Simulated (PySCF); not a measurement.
## Do core-level shifts follow atomic charges?

Compound: C7H9FO.
Geometry (PBE0-D3(BJ)/def2-SVP, Å), atoms numbered from 1 in this order:
```
atom  x, y, z in Å
C1     3.603    0.080   -0.231
C2     2.167   -0.130   -0.179
C3     0.969   -0.310   -0.143
C4    -0.474   -0.507   -0.084
F5    -0.794   -1.750   -0.624
C6    -1.315    0.534   -0.817
C7    -2.669    0.309   -0.166
O8    -2.383    0.044    1.192
C9    -1.071   -0.443    1.327
H10    3.847    1.032   -0.726
H11    4.041    0.100    0.779
H12    4.093   -0.729   -0.795
H13   -0.928    1.540   -0.594
H14   -1.289    0.372   -1.903
H15   -3.186   -0.550   -0.632
H16   -3.332    1.185   -0.223
H17   -0.479    0.228    1.973
H18   -1.060   -1.456    1.764
```

Binding energies: delta-SCF UKS SCAN, pcX-2 on the ionised atom, pcseg-1 elsewhere, spin-free X2C (PySCF). Charges: PBE0/pcSseg-1 ground-state density, for the ionised atom.

| atom | environment | C 1s (eV) | Mulliken (e) | IAO (e) | Hirshfeld (e) | ESP (e) |
| --- | --- | --- | --- | --- | --- | --- |
| C3 | alkyne carbon | 290.27 | +0.193 | -0.101 | -0.075 | -0.894 |
| C2 | alkyne carbon | 290.50 | -0.308 | -0.023 | -0.036 | +0.424 |
| C6 | ring CH2 carbon | 290.89 | -0.196 | -0.282 | -0.083 | -0.371 |
| C1 | propargylic carbon | 291.80 | -0.217 | -0.429 | -0.092 | -0.567 |
| C9 | sp3 carbon bound to oxygen | 292.05 | +0.223 | -0.063 | -0.006 | -0.015 |
| C7 | sp3 carbon bound to oxygen | 292.07 | +0.112 | -0.054 | 0.000 | +0.058 |
| C4 | sp3 C–F carbon | 293.50 | -0.182 | +0.286 | +0.106 | +1.054 |

Question: How well does each charge scheme correlate with the binding energies over these sites?

Answer: Hirshfeld: r = 0.81, slope 13.1 eV per e; ESP: r = 0.66, slope 1.1 eV per e; IAO: r = 0.50, slope 2.5 eV per e; Mulliken: r = -0.02, slope -0.1 eV per e. Hirshfeld charges have the highest r, on only 7 points.

Question: The point-charge model writes a binding energy as kq + V + constant, with V the potential of the other atoms' charges at the site. What does it give with the IAO charges?

Answer: V = Σ 14.40 eV Å × q/r over all other atoms: +0.73 eV at C3, -1.47 eV at C2, +3.99 eV at C6, +6.25 eV at C1, +0.60 eV at C9, -0.41 eV at C7, -5.13 eV at C4. Fitting binding energy − V to q gives k = 18.9 eV per e and leaves an rms residual of 0.73 eV, against 0.90 eV for the fit on q alone. The model has no term for differences in relaxation between sites.

One conformer (not necessarily the lowest) at the PBE0-D3(BJ)/def2-SVP geometry, without solvent, vibrations or thermal averaging.

Time and hardware: of two timed runs behind this (inputs of 18 atoms), the shorter needed 46 s of wall time and the longer 5.1 min, on one thread (processor not recorded). For example: PBE0/pcSseg-1 NMR shielding, 46 s.
